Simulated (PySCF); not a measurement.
A side-by-side comparison of computed properties.

First species: C₆H₄O.
SMILES: `CC(C#CC#C)=O`

Second species: C6H9N.
Geometry (GFN2-xTB, Å), atoms numbered from 1 in this order:
```
atom  x, y, z in Å
C1    -1.6176   -1.0587    0.0409
C2    -0.1778   -0.6849    0.0178
C3     0.9411   -1.4779    0.0245
C4     2.0629   -0.6276   -0.0071
C5     1.5899    0.6546   -0.0315
N6     0.2297    0.6177   -0.0163
C7    -0.6380    1.7588   -0.0352
H8    -2.1184   -0.6444    0.9174
H9    -2.1342   -0.6905   -0.8469
H10   -1.7115   -2.1405    0.0700
H11    0.9521   -2.5501    0.0470
H12    3.0920   -0.9278   -0.0097
H13    2.1164    1.5889   -0.0605
H14   -1.2681    1.7853    0.8581
H15   -0.0379    2.6667   -0.0659
H16   -1.2883    1.7391   -0.9140
```

Levels: PBE0/def2-SVPD for dipole moment, HOMO energy, LUMO energy, HOMO–LUMO gap, static isotropic polarisability and electronic spatial extent ⟨r²⟩ about the centre of nuclear charge; TDDFT PBE0/def2-SVPD for lowest singlet excitation; TDA PBE0/def2-SVPD for lowest triplet excitation (Tamm–Dancoff); GFN2-xTB for rotational constant A and rotational constant C. Geometries: GFN2-xTB. Each species is one conformer at its optimised geometry, gas phase, non-relativistic unless stated; the electronic structure was computed with PySCF and density fitting.

```json
{"property": "dipole moment", "column X": "2.24 D", "column Y": "3.41 D"}
{"property": "HOMO energy", "column X": "-5.74 eV", "column Y": "-7.86 eV"}
{"property": "LUMO energy", "column X": "0.61 eV", "column Y": "-2.45 eV"}
{"property": "HOMO–LUMO gap", "column X": "6.35 eV", "column Y": "5.41 eV"}
{"property": "lowest singlet excitation", "column X": "5.33 eV", "column Y": "3.62 eV"}
{"property": "lowest triplet excitation (Tamm–Dancoff)", "column X": "4.33 eV", "column Y": "3.12 eV"}
{"property": "static isotropic polarisability", "column X": "76.4 au", "column Y": "81.6 au"}
{"property": "electronic spatial extent ⟨r²⟩ about the centre of nuclear charge", "column X": "709 bohr²", "column Y": "1061 bohr²"}
{"property": "rotational constant A", "column X": "3.968 GHz", "column Y": "10.148 GHz"}
{"property": "rotational constant C", "column X": "1.816 GHz", "column Y": "1.018 GHz"}
```

Which column belongs to which species?

Column X is the second species and column Y the first. The first has 11 atoms and 48 electrons, the second 16 and 52.

How does each property change from the first species to the second?

dipole moment -1.17 D; HOMO energy +2.12 eV; LUMO energy +3.06 eV; HOMO–LUMO gap +0.94 eV; lowest singlet excitation +1.71 eV; lowest triplet excitation (Tamm–Dancoff) +1.21 eV; static isotropic polarisability -5.2 au; electronic spatial extent ⟨r²⟩ about the centre of nuclear charge -352 bohr²; rotational constant A -6.180 GHz; rotational constant C +0.798 GHz.

On the first: The principal polarisabilities are 44.6, 56.6 and 143.5 au; their mean is the isotropic value. No computed singlet falls in the visible range (750 to 380 nm, 1.65 to 3.26 eV); S1 lies 0.36 eV above its blue end.

On the second: The vertical singlet–triplet gap S1 − T1 is 1.00 eV (TDDFT singlet less Tamm–Dancoff triplet; S1: HOMO→LUMO, weight 0.98; T1: HOMO→LUMO+1, weight 0.94). The dipole equals about 7.5 × 10⁻³⁰ C·m (1 D = 3.33564 × 10⁻³⁰ C·m).

Of two timed runs behind this (TDDFT PBE0/def2-SVPD; inputs of 11 to 16 atoms), the shorter took 24 s of wall time and the longer 25 s, on one thread of Arm Neoverse N1 (where recorded). Some hosts were shared with other jobs.
